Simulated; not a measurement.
Fractional charge and spin in the 7s shell of tennessine: the spin-up occupation runs from 0 to 1 and the spin-down occupation from 0 to 1; the fullest corner is Ts, [Rn] 5f14 6d10 7p(up 2.5, down 2.5) 7s(up 1, down 1). Calculated with a radial shooting solver on a logarithmic mesh with Libxc functionals: scalar-relativistic Kohn-Sham, PBE, spin-polarised, spherical densities, point nucleus. Energy (eV) above the fullest corner. The planes named below are the two flat planes that join the four corners, with an edge along up + down = one added electron.

\begin{tabular}{lrrrrr}
down \ up & 0 & 0.25 & 0.5 & 0.75 & 1 \\ \hline
0 & 69.990 & 58.978 & 48.611 & 38.880 & 29.774 \\
0.25 & 58.978 & 48.657 & 38.970 & 29.907 & 21.456 \\
0.5 & 48.611 & 38.970 & 29.952 & 21.543 & 13.731 \\
0.75 & 38.880 & 29.907 & 21.543 & 13.775 & 6.585 \\
1 & 29.774 & 21.456 & 13.731 & 6.585 & 0.000 \\
\end{tabular}

Corners above the fullest one (they belong to Ts+ and the next ion): (up 1, down 0) 29.774 eV, (up 0, down 1) 29.774 eV, (up 0, down 0) 69.990 eV. With half an added electron in each spin the energy lies 0.178 eV from the planes, and with half an added electron in spin up alone -1.271 eV. The planes are only a guide here: the flat-plane condition holds for ground states with one frontier orbital, while this shell lies below other occupied shells, so the corners above the fullest one are inner-hole states and not the ground states of those ions.

Time and hardware: 15 timed runs behind this needed 0.54 to 0.58 s of wall time each (median 0.55 s), on one thread (processor not recorded).
